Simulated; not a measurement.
`[NH2][GaH][CH2]F` + `C#[C][GeH2][SiH3]` → `C#[C][GeH2][GaH][NH2]` + `FC[SiH3]`  (redistribution)

Gas-phase electronic energies from the program, PBE0-D4/def2-TZVP geometries. CCSD(T)/CBS adds triple-zeta CCSD(T) − MP2 to the extrapolated MP2 energy (def2 sets, frozen cores). Functionals use def2-TZVPP. B3LYP here is the variant with VWN-RPA as its local correlation; programs differ in this. For Ga, Ge outer-core shells are correlated without core-valence functions, which leaves a few kJ/mol of doubt a bond. Scalar relativity is left out up to krypton. One conformer a species, not always the lowest.

| level | ΔE (kJ/mol) | difference from CCSD(T)/CBS |
| --- | --- | --- |
| PBE0-D4 | -29.7 | -0.3 |
| ωB97M-V | -32.0 | -2.6 |
| B2PLYP | -32.2 | -2.8 |
| PBE | -28.8 | 0.6 |
| PBE0 | -29.5 | -0.1 |
| B3LYP | -32.3 | -2.9 |
| SCS-MP2/def2-TZVPP | -32.0 | -2.6 |
| HF/def2-QZVPP | -34.6 | -5.2 |
| MP2/def2-QZVPP | -30.8 | -1.4 |
| MP2/CBS(def2) | -30.5 | -1.1 |
| CCSD(T)/CBS | -29.4 | 0 |

Largest T1 diagnostic among the species: 0.014.

In def2-TZVPP, CCSD(T) changes the Hartree–Fock value by +4.6 kJ/mol (the triples alone add +0.2 kJ/mol) and MP2 changes it by +3.4 kJ/mol.

CCSD(T)/CBS has its own doubt, a few kJ/mol and more with outer-core shells, so smaller differences from it don't rank the levels.

Wall-clock times of runs on species here (8 to 11 atoms): PBE0-D4/def2-TZVPP single point (4 runs), 1.7 to 2.9 s each on 2 to 4 threads, plus one NVIDIA H100 GPU for one of the runs; PBE0-D4/def2-TZVP vibrational analysis, 55 s on 2 threads. They ran on various AMD EPYC and Arm Neoverse processors. The hosts and some GPUs were shared, and the program was a development build.
